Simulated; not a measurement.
H₂B₃Cl₃N₃, charge -1, singlet, at a GFN2-xTB geometry (a state made from the parent by changing its charge) (a gas-phase anion, which may not be bound at this level); the program with B3LYP/STO-3G.

Input for the program:
Input:
```yaml
crystal:
  periodic: [false, false, false]
  atoms:
    - {symbol: Cl, position_ang: [3.06833210, -0.78087770, -0.22114493]}
    - {symbol: B, position_ang: [1.39523143, -0.24456683, -0.09728063]}
    - {symbol: N, position_ang: [1.03244511, 1.07272525, -0.03479517]}
    - {symbol: B, position_ang: [-0.29520844, 1.38750646, 0.06020797]}
    - {symbol: Cl, position_ang: [-0.89170251, 3.04242700, 0.14778879]}
    - {symbol: N, position_ang: [-1.33483110, 0.36323038, 0.09690349]}
    - {symbol: B, position_ang: [-0.94591461, -0.98281881, 0.03187894]}
    - {symbol: Cl, position_ang: [-2.17287253, -2.25764566, 0.07322953]}
    - {symbol: N, position_ang: [0.41139037, -1.32269852, -0.06578195]}
    - {symbol: H, position_ang: [-2.30776230, 0.62705470, 0.16750697]}
    - {symbol: H, position_ang: [0.71031960, -2.28682052, -0.11367042]}
basis:
  gaussian:
    orbitals: STO-3G
hamiltonian:
  xc: b3lyp
total_charge: -1
```

What the program printed (banner, timings and long lists left out):

```
Functional definition: B3LYP
751 factors; integrals over basis functions are off by at most 1.1e-4 eV
mean field evaluation 1: about -43611.2706 eV, gradient 3.6e1 eV
mean field evaluation 2: about -43606.3694 eV, gradient 5.8e1 eV
mean field evaluation 4: about -43615.6982 eV, gradient 1.9e0 eV
mean field evaluation 8: about -43615.6687 eV, gradient 2.6e-2 eV
mean field -43615.66868860 eV, -1602.8462605438 hartree, gradient 1.3e-5 eV, S^2 0.000000; 0 other end points of the search recorded, 0 dependent functions left out
reference -43615.66891405 eV, -1602.8462688293 hartree; 45, 45 occupied and 14, 14 virtual orbitals, 751 factors
Total energy: -43615.66891405 eV, -1602.8462688293 hartree
```
